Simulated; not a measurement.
The numbers below are computed, except where a source is named.
Question: These are the eigenvalues of the occupied orbitals of an atom or ion with whole-number occupations (hartree). Level of theory: Dirac Kohn-Sham, PBE, spin-unpolarised, spherical densities, finite nucleus; Fermi nuclear charge, rms radius of each element as measured or else 0.836 A^(1/3) + 0.57 fm (a radial shooting solver on a logarithmic mesh with Libxc functionals).

| orbital | eigenvalue |
|---|---|
| 1s1/2 | -5223.764 |
| 2s1/2 | -1008.196 |
| 2p1/2 | -976.5960 |
| 2p3/2 | -761.7511 |
| 3s1/2 | -261.2638 |
| 3p1/2 | -246.4538 |
| 3p3/2 | -195.8801 |
| 3d3/2 | -172.5270 |
| 3d5/2 | -162.8085 |
| 4s1/2 | -69.84718 |
| 4p1/2 | -62.92550 |
| 4p3/2 | -49.19775 |
| 4d3/2 | -38.25662 |
| 4d5/2 | -35.81906 |
| 4f5/2 | -21.40097 |
| 4f7/2 | -20.72402 |
| 5s1/2 | -16.24704 |
| 5p1/2 | -13.38177 |
| 5p3/2 | -9.83154 |
| 5d3/2 | -5.63492 |
| 5d5/2 | -5.11052 |
| 6s1/2 | -2.51512 |
| 6p1/2 | -1.65922 |
| 6p3/2 | -1.10642 |
| 5f5/2 | -0.54546 |
| 5f7/2 | -0.47232 |
| 7s1/2 | -0.33777 |
| 6f5/2 | -0.01570 |

Which element is it, and in what charge state? The configuration may be excited. Open shells, if any, fill j = l - 1/2 first.

Answer: Z = 100, fermium, charge 0: Fm in [Hg] 5f12 6p5 7s2 6f1. The list shows which subshells hold electrons but not how many an open one holds; the 1s level, -5223.8 hartree, gives Z - s = 102.2 by -(Z - s)^2/2, which with screening and relativity narrows Z to a few neighbours, and the depths of the outer levels then fix element, charge and occupations together.

The calculation behind this took 0.32 s (wall time) on one thread (processor not recorded).
